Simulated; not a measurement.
CH₄ClFNV (`[CH3][V](=[NH])([F])[Cl]`). Total charge 0; spin multiplicity 1.

```xyz
9

C    -0.411   -0.784   -0.893
V     0.429    0.660    0.196
N    -0.232    0.410    1.628
F    -0.078    2.167   -0.487
Cl    2.547    0.265    0.257
H    -0.171   -1.758   -0.466
H     0.012   -0.679   -1.897
H    -1.492   -0.634   -0.907
H    -0.604    0.354    2.568
```

Question: List the harmonic frequencies (cm⁻¹, unscaled) at PBE0-D4/def2-TZVP. (Best estimate.)

Answer: Computed: 139, 150, 166, 193, 233, 253, 410, 459, 525, 570, 583, 716, 775, 1109, 1168, 1406, 1414, 3039, 3147, 3167, 3616.

Question: Is this a minimum?

Answer: Yes, all 21 modes are real.

Question: Give the ideal-gas thermochemistry at 298.15 K and 1 bar (rigid rotor, harmonic oscillator; point group C1, symmetry number 1).

Answer: Zero-point energy 139.0 kJ/mol; H(298) − E = 161.6 kJ/mol; entropy 358.9 J/(mol·K), of which translation 170.1, rotation 114.9, vibration 73.9; G(298) − E = 54.6 kJ/mol.

Question: Rotational constants (cm⁻¹)?

Answer: 0.1191, 0.07079, 0.0661.

Wall times of runs on this molecule (9 atoms): PBE0-D4/def2-TZVP relaxation, 38 s; PBE0-D4/def2-TZVP vibrational analysis, 2.7 min. They ran on 4 threads of Arm Neoverse V1. The hosts were shared, and the program was a development build.
